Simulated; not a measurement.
Results of a calculation; reference values are marked as such.
Np+, 92 electrons, occupied as [Rn] 5f4 6d1 7s1.

Level of theory: Dirac Kohn-Sham, PBE, spin-unpolarised, spherical densities, point nucleus; open shells are shared between the two j in proportion to 2j + 1 (a radial shooting solver on a logarithmic mesh with Libxc functionals).

Energy parts (eV):
total: -785842.11
kinetic: 970458.47
electron-nucleus: -2034919.09
Hartree: 291903.87
exchange-correlation: -13285.37

Orbitals (lengths in bohr, moments of r in powers of bohr; <r^-3> diverges for s and p1/2):
| orbital | occ. | eigenvalue (eV) | <r^-3> | <r^4> | small-component weight |
|---|---|---|---|---|---|
| 1s1/2 | 2 | -118945.2 | - | 1.843e-07 | 1.31e-01 |
| 2s1/2 | 2 | -22310.03 | - | 0.00002489 | 3.09e-02 |
| 2p1/2 | 2 | -21513.53 | - | 0.00001422 | 3.10e-02 |
| 2p3/2 | 4 | -17471.37 | 36750 | 0.00002735 | 2.61e-02 |
| 3s1/2 | 2 | -5656.764 | - | 0.0008853 | 1.06e-02 |
| 3p1/2 | 2 | -5296.177 | - | 0.0007504 | 1.06e-02 |
| 3p3/2 | 4 | -4362.072 | 9158 | 0.001208 | 9.13e-03 |
| 3d3/2 | 4 | -3796.369 | 1631 | 0.0007628 | 9.02e-03 |
| 3d5/2 | 6 | -3608.132 | 1247 | 0.0008737 | 8.66e-03 |
| 4s1/2 | 2 | -1456.127 | - | 0.01788 | 3.87e-03 |
| 4p1/2 | 2 | -1293.407 | - | 0.01818 | 3.77e-03 |
| 4p3/2 | 4 | -1048.545 | 2430 | 0.02800 | 3.21e-03 |
| 4d3/2 | 4 | -791.0122 | 406.9 | 0.02922 | 3.00e-03 |
| 4d5/2 | 6 | -746.1630 | 302.7 | 0.03290 | 2.86e-03 |
| 4f5/2 | 6 | -407.5847 | 75.19 | 0.03449 | 2.52e-03 |
| 4f7/2 | 8 | -395.7874 | 70.27 | 0.03653 | 2.47e-03 |
| 5s1/2 | 2 | -330.5501 | - | 0.3192 | 1.26e-03 |
| 5p1/2 | 2 | -266.9689 | - | 0.3824 | 1.16e-03 |
| 5p3/2 | 4 | -208.2640 | 580.3 | 0.5943 | 9.66e-04 |
| 5d3/2 | 4 | -115.4787 | 80.68 | 1.000 | 7.71e-04 |
| 5d5/2 | 6 | -106.7467 | 59.16 | 1.141 | 7.29e-04 |
| 5f5/2 | 1.71429 | -10.8214 | 6.558 | 12.78 | 3.28e-04 |
| 5f7/2 | 2.28571 | -9.8519 | 5.931 | 15.07 | 3.12e-04 |
| 6s1/2 | 2 | -55.8468 | - | 7.688 | 3.07e-04 |
| 6p1/2 | 2 | -37.3914 | - | 12.57 | 2.44e-04 |
| 6p3/2 | 4 | -27.7932 | 90.41 | 22.23 | 1.85e-04 |
| 6d3/2 | 0.4 | -8.2711 | 5.916 | 154.1 | 7.60e-05 |
| 6d5/2 | 0.6 | -7.6534 | 4.099 | 189.2 | 6.81e-05 |
| 7s1/2 | 1 | -9.4475 | - | 349.1 | 4.55e-05 |

The highest occupied level is 6d5/2 at -7.653 eV. For comparison, the ionisation energy in NIST's Atomic Spectra Database is 11.5 eV (semi-empirical). In exact Kohn-Sham theory the highest level is minus the ionisation energy, but local and semilocal functionals leave it too shallow, through self-interaction and a potential that decays too fast; potentials with the right tail come closer.

Beside tabulated values, note that spin-unpolarised runs miss the spin-polarisation part of the exchange energy of open shells.

The calculation behind this needed 0.28 s of wall time on one thread (processor not recorded).
